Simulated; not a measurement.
Computed with an electronic-structure code on PBE0-D4/def2-TZVP structures; ΔE is electronic, products minus reactants. CCSD(T)/CBS adds triple-zeta CCSD(T) − MP2 to the extrapolated MP2 energy (def2 sets, frozen cores). DFT in def2-TZVPP. B3LYP here is the variant with VWN-RPA as its local correlation; programs differ in this. One conformer a species, not always the lowest.

Consider the ligand exchange at the Si–C bond: `C=NC(F)[SiH3]` + `NC(=O)S` → `O=C(S)N[SiH3]` + `C=NCF`.

(1) Is it downhill or uphill in electronic energy at CCSD(T)/CBS, and by how much? (Best estimate.)

(2) What do these levels give: r2SCAN-D4, B3LYP-D4, CCSD(T)/def2-TZVPP, MP2/def2-QZVPP, SCS-MP2/def2-QZVPP, MP2/CBS(def2)? (An estimate is asked.)

Largest T1 diagnostic among the species: 0.015.

Answers

(1) The program gave: Downhill: ΔE = -75.1 kJ/mol.

(2) The program gave: r2SCAN-D4 -66.9, B3LYP-D4 -69.2, CCSD(T)/def2-TZVPP -76.5, MP2/def2-QZVPP -78.1, SCS-MP2/def2-QZVPP -79.7, MP2/CBS(def2) -77.1 kJ/mol.

In def2-TZVPP, CCSD(T) changes the Hartree–Fock value by +9.3 kJ/mol (the triples alone add +1.4 kJ/mol) and MP2 changes it by +7.2 kJ/mol. From PBE to PBE0 (25 % exact exchange), in def2-TZVPP and without D4, ΔE moves by −6.7 kJ/mol.

Wall times of runs on species here (7 to 11 atoms): PBE0-D4/def2-TZVPP single point (4 runs), 1.8 to 3.1 s each; CCSD(T)/def2-TZVPP single point (4 runs), 36 s to 2.8 min each. They ran on 2 to 4 threads of Arm Neoverse V1 or Arm Neoverse V2. The hosts were shared, and the program was a development build.
